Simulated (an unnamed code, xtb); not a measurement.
One start, two levels: tetraantimony (intended: SMILES [Sb]12[Sb]3[Sb]1[Sb]23), every atom displaced at random, sigma 0.40 A.

```xyz
4

Sb    -0.1416     0.7316    -1.1348
Sb     1.1007    -1.1157    -0.1747
Sb     0.7727     1.1437     0.7991
Sb    -1.7318    -0.7597     0.5102
```
Charge 0, spin multiplicity 1.

With GFN2-xTB (xtb 6.7.1) the first stationary point (minimum) lies 125.6 kcal/mol below the start; the intended bonds are there; point group Td.

Question: What does PBE0/def2-TZVP with def2 ECPs, restricted in the unnamed code give from the same start?

Answer: The same connectivity: the first stationary point (minimum) lies 120.9 kcal/mol below the start; the intended bonds are there; point group Td.
Bonds (Å): Sb1–Sb2 2.812, Sb1–Sb3 2.812, Sb1–Sb4 2.812, Sb2–Sb3 2.812, Sb2–Sb4 2.812, Sb3–Sb4 2.812; angles (°): Sb2–Sb1–Sb3 60.0, Sb2–Sb1–Sb4 60.0, Sb3–Sb1–Sb4 60.0, Sb1–Sb2–Sb3 60.0, Sb1–Sb2–Sb4 60.0, Sb3–Sb2–Sb4 60.0, Sb1–Sb3–Sb2 60.0, Sb1–Sb3–Sb4 60.0, Sb2–Sb3–Sb4 60.0, Sb1–Sb4–Sb2 60.0, Sb1–Sb4–Sb3 60.0, Sb2–Sb4–Sb3 60.0.  Bonds are judged by distance (1.2 times the sum of covalent radii, 1.32 for bridging hydrogen, 1.5 where pieces are held stiffly; atoms across a flat four-ring of two O, N, S or halogen bridges, and doubly bridged s-block atoms, are not joined).
